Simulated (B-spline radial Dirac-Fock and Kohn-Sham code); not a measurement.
## Compton profile of Cf

System: the Cf atom, configuration [Rn] 5f10 6d1 7s1 (not the ground configuration).

The run's input, task.json:

```json
{"items": [{
  "Z": 98,
  "q": 0,
  "cfg": [[1, 0, 2], [2, 0, 2], [2, 1, 6], [3, 0, 2], [3, 1, 6], [3, 2, 10], [4, 0, 2], [4, 1, 6], [4, 2, 10], [4, 3, 14], [5, 0, 2], [5, 1, 6], [5, 2, 10], [5, 3, 10], [6, 0, 2], [6, 1, 6], [6, 2, 1], [7, 0, 1]],
  "A": 251,
  "rrms": 5.8435,
  "do": ["scatter"],
  "s": [0.0, 0.03, 0.04, 0.06, 0.07, 0.09, 0.12, 0.15, 0.2, 0.26, 0.33, 0.43, 0.55, 0.71, 0.92, 1.18, 1.53, 1.97, 2.54, 3.28, 4.24, 5.47, 7.07],
  "pz": [0, 0.1, 0.2, 0.3, 0.4, 0.5, 0.6, 0.8, 1.0, 1.2, 1.4, 1.6, 1.8, 2.0, 2.5, 3.0, 4.0, 5.0, 7.0, 10.0, 15.0, 20.0, 30.0, 40.0, 60.0, 100.0],
  "hv_scatter": [1000, 5000, 20000, 30000, 50000, 100000, 200000, 500000]
}]}
```

Launch: `python xray_run.py task.json out`

These are calculated numbers from an atomic code on a B-spline grid; the model is the impulse approximation on Dirac-Fock orbitals of the configuration average with a finite nucleus. pz is in atomic units of momentum; subshell profiles are per electron, for a selection of subshells; open shells are spread over both j values by their weights.

```tsv
pz	J total	J 4s1/2	J 4p3/2	J 5s1/2	J 7s1/2
0.2	11.79	0.103	0.0725	0.206	1.07
0.3	11.11	0.103	0.0725	0.203	0.548
0.4	10.53	0.103	0.0725	0.200	0.234
0.5	10.08	0.102	0.0725	0.196	0.100
0.6	9.695	0.101	0.0725	0.190	0.0617
0.8	8.968	0.0997	0.0725	0.178	0.0558
1	8.244	0.0976	0.0724	0.163	0.0450
1.2	7.579	0.0951	0.0723	0.147	0.0283
1.4	7.017	0.0923	0.0721	0.130	0.0153
1.6	6.559	0.0891	0.0719	0.113	0.00786
1.8	6.184	0.0856	0.0715	0.0968	0.00446
2	5.862	0.0819	0.0710	0.0819	0.00325
2.5	5.144	0.0719	0.0692	0.0521	0.00295
3	4.450	0.0615	0.0664	0.0341	0.00243
4	3.260	0.0419	0.0575	0.0233	0.000828
5	2.525	0.0268	0.0456	0.0227	0.000344
7	1.834	0.0129	0.0222	0.0125	0.000263
10	1.185	0.0111	0.00678	0.00321	5.22e-05
15	0.5955	0.00517	0.00518	0.00210	3.13e-05
20	0.3432	0.00142	0.00246	0.000503	7.52e-06
30	0.1403	0.000977	0.000401	0.000268	3.59e-06
40	0.06849	0.000369	0.000359	0.000107	1.46e-06
60	0.02282	3.89e-05	0.000134	1.04e-05	< 1e-6
100	0.005620	2.65e-05	1.13e-05	6.93e-06	< 1e-6
```

Q: What is the peak value J(0), and which subshell contributes most to it?

A: J(0) = 12.69. The 7s1/2 subshell gives the largest part, 15 %.

Mean momentum ⟨p⟩ by subshell (a.u.): 1s1/2 127, 2s1/2 44.8, 2p1/2 57.8, 2p3/2 44.5, 3s1/2 21.9, 3p1/2 26.1, 3p3/2 22.1, 3d3/2 26.5, 3d5/2 25.4, 4s1/2 11.8, 4p1/2 13.3, 4p3/2 11.7, 4d3/2 13.2, 4d5/2 12.7, 4f5/2 14.0, 4f7/2 13.8, 5s1/2 6.04, 5p1/2 6.51, 5p3/2 5.73, 5d3/2 5.87, 5d5/2 5.64, 5f5/2 4.49, 5f7/2 4.34, 6s1/2 2.50, 6p1/2 2.52, 6p3/2 2.04, 6d3/2 0.935, 6d5/2 0.879, 7s1/2 0.555.
